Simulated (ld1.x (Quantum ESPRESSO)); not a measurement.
Pseudopotential generation for Dy (Z = 66): ultrasoft, LDA (PZ), non-relativistic.

Input for ld1.x (Quantum ESPRESSO) 7.5:

```
&input
   title='Dy', zed=66., rel=0, dft='PZ', iswitch=3,
   config='[Xe] 4f9 5d1 6s2 6p0',
   nld=3, rlderiv=3.60, eminld=-5.0, emaxld=5.0, deld=0.02
 /
 &inputp
   pseudotype=3, tm=.true., lloc=-1, rcloc=2.25,
   nlcc=.false.,
   file_pseudopw='Dy.UPF', file_wfcaegen='ae.wfc', file_wfcncgen='nc.wfc', file_beta='beta', file_chi='chi', file_wfcusgen='us.wfc'
 /
6
5S  1  0   2.00   0.00  1.75  2.25  0.0
6S  2  0   2.00   0.00  1.75  2.25  0.0
5P  2  1   6.00   0.00  2.45  3.20  0.0
6P  3  1   0.00   0.00  2.45  3.20  0.0
5D  3  2   1.00   0.00  2.40  3.30  0.0
5D  3  2   0.00   0.35  2.40  3.30  0.0
 &test
   configts(1)='5s2 5p6 5d1 6s2 6p0'
 /
```

Command:

```bash
ld1.x < Dy.in > Dy.out
```

Output (shortened: banner, matrices, multipoles, cross overlaps and the repeated all-electron block are left out):

```
[... start of the log left out ...]
      Wfc   5D  rcut= 2.424  Using Troullier-Martins method
      Wfc-us  5D rcutus= 3.272  Estimated cut-off energy=    10.84 Ry

      Wfc   5D  rcut= 2.424  Using Troullier-Martins method
      Wfc-us  5D rcutus= 3.272  Estimated cut-off energy=    17.95 Ry

     ------------------- End of pseudopotential generation -------------------

     Computing logarithmic derivative in   3.59346

       Warning: n=2, l=1 expected 0 nodes, found 1
       Setting wfc to zero for this iteration
       (This warning will only be printed once per wavefunction)

       Zero norm: self consistency problem; state:  2 (l=  1, j=0.0)
       Zero norm: self consistency problem; state:  2 (l=  1, j=0.0)

       Warning: n=1, l=0 expected 0 nodes, found 1
       Setting wfc to zero for this iteration
       (This warning will only be printed once per wavefunction)

       Zero norm: self consistency problem; state:  1 (l=  0, j=0.0)
       Zero norm: self consistency problem; state:  2 (l=  1, j=0.0)

       Warning: n=3, l=2 expected 0 nodes, found 1
       Setting wfc to zero for this iteration
       (This warning will only be printed once per wavefunction)

       Zero norm: self consistency problem; state:  3 (l=  2, j=0.0)

 %%%%%%%%%%%%%%%%%%%%%%%%%%%%%%%%%%%%%%%%%%%%%%%%%%%%%%%%%%%%%%%%%%%%%%%%%%%%%%
     Error in routine chargeps (1):
     negative rho
 %%%%%%%%%%%%%%%%%%%%%%%%%%%%%%%%%%%%%%%%%%%%%%%%%%%%%%%%%%%%%%%%%%%%%%%%%%%%%%

     stopping ...
```

The run stopped because the pseudo-density turned negative during the self-consistent test, most likely because a state had been found with a wrong node count and its wave set to zero before.

The run took about 0.57 s on one core of a shared server CPU.
